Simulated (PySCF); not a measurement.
# Levels of Cf⁶⁷⁺ from EOM-EA-GCCSD

Reference: closed-shell Cf⁶⁸⁺, [Ar] 3d10 4s2; one electron is added. Calculated with PySCF 2.14, two-component X2C-1e with screened spin-orbit coupling, an even-tempered Gaussian basis (17 s from 5.8 bohr⁻², ratio 2.6; 15 p from 7.6 bohr⁻², ratio 2.6; 10 d from 7.6 bohr⁻², ratio 2.6; 6 f from 7.8 bohr⁻², ratio 2.8); frozen [Ar]; the 84 highest virtual spinors dropped; of the others 68 kept and the rest restored at second order. No Breit or QED terms. Binding energies in eV.

```json
{"level": "4p1/2", "Koopmans": "5194.1", "second order": "5195.6", "EOM-CCSD": "5195.2"}
{"level": "4p3/2", "Koopmans": "4744.9", "second order": "4746.9", "EOM-CCSD": "4746.9"}
```

For comparison, the ionisation energy of Cf⁶⁷⁺ is 5190 ± 40 eV (theoretical estimate listed by NIST; NIST Atomic Spectra Database, ionization energies).

Timing: the PySCF run behind this took 19 s (wall time) on one thread of Arm Neoverse N1. The host was shared, so the time is rough. Work shared with other runs, such as the integrals, isn't counted.
